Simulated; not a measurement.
Problem. Coulomb parameter of the 6d shell of neutral copernicium in the model configuration [Rn] 5f14 6d9 7s2 7p1, as a second difference U = [E(n + 0.25) + E(n - 0.25) - 2 E(n)] / (0.25)^2 with all orbitals relaxed. "Bare": the charge of the atom changes with n. "Screened": the 7p shell takes up the change at fixed total charge, which measures U(6d,6d) + U(7p,7p) - 2 U(6d,7p). All-electron calculation, scalar-relativistic Kohn-Sham, LDA (Slater exchange, Perdew-Wang correlation), spin-unpolarised, spherical densities, finite nucleus; Fermi nuclear charge, rms radius 6.07 fm (estimated from 0.836 A^(1/3) + 0.57 fm). Program: a radial shooting solver on a logarithmic mesh with Libxc functionals. Estimate both.

Solution. U(bare) = 9.255 eV, U(screened by 7p) = 2.243 eV, against the Slater integral F0(6d,6d) = 14.564 eV with frozen orbitals. The step up makes a negative ion, whose loosely bound charge lowers the bare value.

Cost: 5 timed runs behind this needed 0.17 s of wall time each, on one thread (processor not recorded).
